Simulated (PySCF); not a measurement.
Ga(OH)3(NH3) (GaH6NO3), SMILES N.[OH][Ga]([OH])[OH] (of its parts, which are bonded in the computed structure), neutral, multiplicity 1. Atoms are numbered in the order given.

```xyz
11

Ga     0.0000     0.0000     0.1973
O      1.5569     0.9264     0.4526
H      2.1527     0.4180     1.0315
O      0.0238    -1.8115     0.4526
H     -0.7144    -2.0733     1.0315
O     -1.5807     0.8852     0.4526
H     -1.4383     1.6553     1.0315
N      0.0000     0.0000    -1.9035
H     -0.8310     0.4978    -2.2492
H     -0.0156    -0.9685    -2.2492
H      0.8466     0.4708    -2.2492
```

Geometry: PBE-D3(BJ)/def2-SVP. The structure was generated by enumeration; whether it is a known compound was not checked. The values are those of a single conformer.

Calculation: PBE-D3(BJ)/def2-SVP (PySCF).

Frequencies are harmonic and unscaled.

Modes within 1.5 cm⁻¹ of each other (mostly degenerate sets) share a row, with their intensities summed.

Computed normal modes with their intensities:
```json
[
 {"mode": "1–2", "ν (cm⁻¹)": "59", "IR (km/mol)": "26.8", "moving atoms (share of kinetic energy)": "O 51 %, H 24 %, N 22 %"},
 {"mode": "3–4", "ν (cm⁻¹)": "145", "IR (km/mol)": "60.3", "moving atoms (share of kinetic energy)": "O 42 %, H 40 %, Ga 15 %"},
 {"mode": "5", "ν (cm⁻¹)": "162", "IR (km/mol)": "0.6", "moving atoms (share of kinetic energy)": "H 98 %"},
 {"mode": "6", "ν (cm⁻¹)": "194", "IR (km/mol)": "96.1", "moving atoms (share of kinetic energy)": "O 62 %, Ga 22 %, H 8 %"},
 {"mode": "7–8", "ν (cm⁻¹)": "207", "IR (km/mol)": "36.9", "moving atoms (share of kinetic energy)": "H 64 %, O 31 %"},
 {"mode": "9", "ν (cm⁻¹)": "254", "IR (km/mol)": "72.2", "moving atoms (share of kinetic energy)": "H 87 %, Ga 8 %"},
 {"mode": "10", "ν (cm⁻¹)": "380", "IR (km/mol)": "44.1", "moving atoms (share of kinetic energy)": "N 58 %, H 25 %, Ga 17 %"},
 {"mode": "11–12", "ν (cm⁻¹)": "580", "IR (km/mol)": "24.2", "moving atoms (share of kinetic energy)": "H 75 %, N 18 %"},
 {"mode": "13", "ν (cm⁻¹)": "601", "IR (km/mol)": "14.8", "moving atoms (share of kinetic energy)": "O 97 %"},
 {"mode": "14–15", "ν (cm⁻¹)": "663", "IR (km/mol)": "238.9", "moving atoms (share of kinetic energy)": "O 69 %, Ga 25 %"},
 {"mode": "16", "ν (cm⁻¹)": "795", "IR (km/mol)": "1.5", "moving atoms (share of kinetic energy)": "H 92 %"},
 {"mode": "17–18", "ν (cm⁻¹)": "810", "IR (km/mol)": "263.8", "moving atoms (share of kinetic energy)": "H 90 %, O 8 %"},
 {"mode": "19", "ν (cm⁻¹)": "1090", "IR (km/mol)": "192.2", "moving atoms (share of kinetic energy)": "H 81 %, N 19 %"},
 {"mode": "20–21", "ν (cm⁻¹)": "1563", "IR (km/mol)": "43.5", "moving atoms (share of kinetic energy)": "H 95 %"},
 {"mode": "22", "ν (cm⁻¹)": "3385", "IR (km/mol)": "9.5", "moving atoms (share of kinetic energy)": "H 98 %"},
 {"mode": "23–24", "ν (cm⁻¹)": "3527", "IR (km/mol)": "98.3", "moving atoms (share of kinetic energy)": "H 92 %, N 8 %"},
 {"mode": "25–27", "ν (cm⁻¹)": "3744", "IR (km/mol)": "89.8", "moving atoms (share of kinetic energy)": "H 94 %"}
]
```
